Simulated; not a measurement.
The numbers below are computed, except where a source is named.
Sc4+, 17 electrons, occupied as [Ne] 3s2 3p5 (the NIST ground configuration). Level of theory: Dirac Kohn-Sham, LDA (Slater exchange, Perdew-Zunger correlation), spin-unpolarised, spherical densities, finite nucleus; open shells are shared between the two j in proportion to 2j + 1; Fermi nuclear charge, rms radius 3.5459 fm (a radial shooting solver on a logarithmic mesh with Libxc functionals).

Radial electron density D(r) = 4 pi r^2 rho(r):

r (bohr),D(r) (e/bohr)
0.002688,0.5378
0.00303,0.6720
0.003417,0.8381
0.003821,1.028
0.004309,1.277
0.004858,1.582
0.005477,1.954
0.006176,2.405
0.006963,2.950
0.007851,3.603
0.008852,4.380
0.009901,5.230
0.01116,6.289
0.01259,7.511
0.01419,8.904
0.016,10.47
0.01804,12.18
0.02034,14.04
0.02293,15.97
0.02565,17.81
0.02892,19.72
0.03261,21.49
0.03677,22.98
0.04146,24.10
0.04674,24.73
0.0527,24.80
0.05942,24.30
0.06646,23.39
0.07494,22.05
0.08449,20.59
0.09526,19.30
0.1074,18.48
0.1211,18.39
0.1365,19.14
0.154,20.65
0.1722,22.49
0.1942,24.47
0.2189,25.87
0.2468,26.18
0.2783,25.04
0.3138,22.47
0.3538,18.81
0.3989,14.73
0.4461,11.23
0.503,8.416
0.5672,6.915
0.6395,6.641
0.721,7.141
0.8129,7.782
0.9166,8.008
1.033,7.526
1.156,6.466
1.303,4.938
1.469,3.355
1.657,2.013
1.868,1.056
2.106,0.4788
2.375,0.1848
2.677,0.05976
2.995,0.01745
3.377,0.003783
3.807,0.0006437

D(r) has 3 maxima, at r = 0.0502, 0.239, 0.902 bohr, and minima at 0.115, 0.619 bohr, inside which lie 2.14, 10.38 electrons.

Run time: the calculation behind this took 0.09 s of wall time on one thread (processor not recorded).
